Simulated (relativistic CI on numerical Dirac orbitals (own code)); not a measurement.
Calculated levels, Ac²⁹⁺

These numbers are calculated, not measured: Dirac-Coulomb-Breit CI, separate exchange-only KLI orbitals for each configuration, QED by a radiative potential, unscaled Slater integrals (own radial code, finite nucleus).

Configuration list (outside the closed core [Kr]): 4d10 4f14, 4d10 4f13 5s, 4d10 4f12 5s2, 4d10 4f13 5p, 4d10 4f12 5s 5p, 4d10 4f12 5p2, 4d10 4f13 5d, 4d10 4f12 5s 5d, 4d9 4f13 5s2, 4d10 4f12 5p 5d, 4d9 4f14 5s, 4d10 4f13 5f, 4d9 4f13 5s 5p, 4d10 4f13 6s, 4d10 4f12 5d2, 4d9 4f14 5p. Levels of other configurations are missing.

```
No.  Configuration  Term  J  E (cm⁻¹)    %  Next component (%)         jj configuration (%)
  1      4d10 4f14    1S  0         0  100                                     closed (100)
  2   4d10 4f13 5s   3F°  4    964095  100                                 4f7/2^7 5s (100)
  3   4d10 4f13 5s   3F°  3    970703   51              48 1F°              4f7/2^7 5s (99)
  4   4d10 4f13 5s   3F°  2   1037642  100                         4f5/2^5 4f7/2^8 5s (100)
  5   4d10 4f13 5s   1F°  3   1043661   51              48 3F°      4f5/2^5 4f7/2^8 5s (99)
  6   4d10 4f13 5p    3D  3   1469481   59               27 3F          4f7/2^7 5p1/2 (100)
  7   4d10 4f13 5p    3G  4   1475248   43               34 1G          4f7/2^7 5p1/2 (100)
  8   4d10 4f13 5p    3G  3   1544961   76               17 1F  4f5/2^5 4f7/2^8 5p1/2 (100)
  9   4d10 4f13 5p    3F  2   1553862   42               33 1D  4f5/2^5 4f7/2^8 5p1/2 (100)
 10   4d10 4f13 5p    3G  5   1947849  100                              4f7/2^7 5p3/2 (100)
 11   4d10 4f13 5p    1D  2   1949412   51               48 3D           4f7/2^7 5p3/2 (98)
 12   4d10 4f13 5p    1F  3   1960631   43               37 3D          4f7/2^7 5p3/2 (100)
 13   4d10 4f13 5p    3F  4   1971966   72               25 1G          4f7/2^7 5p3/2 (100)
 14  4d10 4f12 5s2    3H  6   1988794   96                4 1I                 4f7/2^6 (96)
 15  4d10 4f12 5s2    3F  4   2002075   60               35 1G                 4f7/2^6 (99)
 16   4d10 4f13 5p    3D  1   2008701  100                      4f5/2^5 4f7/2^8 5p3/2 (100)
 17   4d10 4f13 5p    3G  4   2026816   53               42 1G  4f5/2^5 4f7/2^8 5p3/2 (100)
 18   4d10 4f13 5p    3F  2   2035270   57               27 3D   4f5/2^5 4f7/2^8 5p3/2 (98)
 19  4d10 4f12 5s2    1D  2   2042471   50               31 3F                 4f7/2^6 (92)
 20   4d10 4f13 5p    3F  3   2043819   49               27 1F  4f5/2^5 4f7/2^8 5p3/2 (100)
 21  4d10 4f12 5s2    3H  5   2058526   99                             4f5/2^5 4f7/2^7 (99)
 22  4d10 4f12 5s2    3F  4   2072814   35               33 1G         4f5/2^5 4f7/2^7 (98)
 23  4d10 4f12 5s2    3F  3   2076690   99                             4f5/2^5 4f7/2^7 (99)
 24  4d10 4f12 5s2    3P  0   2108147   74               25 1S                 4f7/2^6 (89)
 25  4d10 4f12 5s2    3P  2   2114292   56               43 3F         4f5/2^5 4f7/2^7 (82)
 26  4d10 4f12 5s2    1I  6   2126699   96                4 3H         4f5/2^5 4f7/2^7 (96)
 27  4d10 4f12 5s2    3H  4   2139831   63               32 1G         4f5/2^4 4f7/2^8 (98)
 28  4d10 4f12 5s2    3P  1   2141112   99                             4f5/2^5 4f7/2^7 (99)
 29  4d10 4f12 5s2    1D  2   2181359   49               26 3F         4f5/2^4 4f7/2^8 (89)
 30  4d10 4f12 5s2    1S  0   2278729   74               25 3P         4f5/2^4 4f7/2^8 (89)
```

Energies count from the lowest computed level; ° marks odd parity. Filled j subshells are mostly left out of the jj labels.

The mean weight of the leading LS term, summed over parents, in these 30 levels is 70 %, and that of the leading jj configuration (from the same eigenvectors) 97 %, so jj coupling describes them better and the LS labels are nominal.

At this charge energies of transitions that change n are usually good to better than 1 %, and those within a shell (Δn = 0) to a few per cent.

LS names give the leading component of a level, which can be under half, so a name can repeat, a term be missing and a line seem to break the LS rules.

Run time: the run behind this took 1.7 s of wall time on one thread (processor not recorded).
